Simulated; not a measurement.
A set of 12 reactions (group exchange), with CCSD(T)/CBS values in kJ/mol:

```
                                                                      reaction      ΔE
                           `C[SiH]([AlH2])CF` + CH₄ → `C[SiH](C)[AlH2]` + `CF`    -8.6
                           `F[SiH](F)N[SiH3]` + CH₄ → `C[SiH](F)N[SiH3]` + H–F   154.0
          `C[SiH2]N[SiH2]O` + `C=C[SiH2]O` → `C=C[SiH](O)[SiH2]O` + `C[SiH2]N`    96.8
                            `[OH][GaH][CH2]S` + CH₄ → `[CH3][GaH][CH2]S` + H₂O    73.4
                   `O[CH2][GaH][Br]` + `OC(O)Cl` → `[Cl][GaH][Br]` + `OCC(O)O`  -185.8
               `C[SiH](N)[InH2]` + `CC(=N)O` → `C[C](=N)[InH2]` + `C[SiH](N)O`   -79.4
`C=CCC=O` + `C=C[CH2][GeH]([F])[F]` → `C=C[CH2][Ge]([F])([F])[CH2]C=C` + `C=O`   -13.1
                         `CC([SiH3])S` + `CCC(C)C` → `CC(C)[SiH3]` + `CCC(C)S`     2.1
                        `ClC[SiH]1CC1` + `ClCCl` → `ClCC(Cl)Cl` + `C1C[SiH2]1`    17.4
          `[BH2][SnH2][AlH][CH3]` + `C#C` → `[BH2][SnH2][C]#C` + `[CH3][AlH2]`    37.6
        `CC([SiH3])S` + `[CH2]1[CH2][GaH]1` → `[SiH3][CH]1[CH2][GaH]1` + `CCS`   -67.2
                    `O[CH2][GaH][Br]` + `O[SiH3]` → `O[SiH2][GaH][Br]` + CH₃OH   -30.5
```

Calculated with an electronic-structure code (gas phase, PBE0-D4/def2-TZVP geometries, no zero-point term in ΔE). CBS: MP2 limit from def2 TZ/QZ plus the TZ coupled-cluster correction, frozen cores. This one scheme is used for every species. Functionals use def2-TZVPP. B3LYP here is the variant with VWN-RPA as its local correlation; programs differ in this. def2 core potentials past Kr. For Br, Ga, Ge, In, Sn outer-core shells are correlated without core-valence functions, which leaves a few kJ/mol of doubt a bond. Scalar relativity is left out up to krypton. One conformer a species, not always the lowest. Close contacts that the SMILES don't draw, and that count in the energies: S···Ga 2.67 Å in `[CH3][GaH][CH2]S`; In···N 2.55 Å in `C[C](=N)[InH2]`.

Give the mean, mean absolute and largest difference (level minus CCSD(T)/CBS, kJ/mol) for: PBE-D4, PBE0-D4, B3LYP-D4, ωB97X-V, PBE, r2SCAN, PBE0, B3LYP, HF/def2-TZVPP, MP2/def2-TZVPP, HF/def2-QZVPP, HF/CBS(def2), MP2/CBS(def2), CCSD/CBS(def2). (Best estimate.)

The calculation gave: 
```tsv
level	mean	mean absolute	largest
PBE-D4	1.3	11.0	30.3
PBE0-D4	1.6	7.0	28.7
B3LYP-D4	1.2	6.4	-19.1
ωB97X-V	3.7	6.4	21.7
PBE	3.0	11.2	30.5
r2SCAN	3.5	5.7	16.0
PBE0	3.1	7.2	28.7
B3LYP	3.9	8.0	-16.0
HF/def2-TZVPP	5.1	12.8	26.6
MP2/def2-TZVPP	1.2	5.6	23.1
HF/def2-QZVPP	5.5	13.1	28.6
HF/CBS(def2)	5.6	13.2	28.9
MP2/CBS(def2)	0.9	3.5	14.5
CCSD/CBS(def2)	1.0	1.8	5.7
```

The largest T1 diagnostic in the set is 0.017, for `[SiH3][CH]1[CH2][GaH]1` (customary mark 0.02).

CCSD(T)/CBS is a level of theory with its own doubt, and the functionals carry their triple-zeta basis error, so these figures describe this set and don't rank the functionals.

Wall-clock times of runs on species here (2 to 19 atoms): PBE-D4/def2-TZVPP single point (44 runs), 0.2 to 20 s each on 2 to 4 threads, plus one NVIDIA H100 GPU for 4 of the runs; wB97X-V/def2-TZVPP single point (44 runs), 0.4 to 19 s each on 2 to 4 threads, plus one NVIDIA H100 GPU for 4 of the runs; MP2/def2-QZVPP single point (35 runs), 4.3 to 42 s each on 2 to 4 threads, plus one NVIDIA H100 GPU for 4 of the runs; PBE0-D4/def2-TZVP vibrational analysis (37 runs), 0.8 s to 5.2 min each on 2 to 4 threads, plus one NVIDIA H100 GPU for one of the runs. They ran on various AMD EPYC, Arm Neoverse and Intel Xeon processors (where recorded). Some hosts and some GPUs were shared, so the times are rough. The program was a development build.
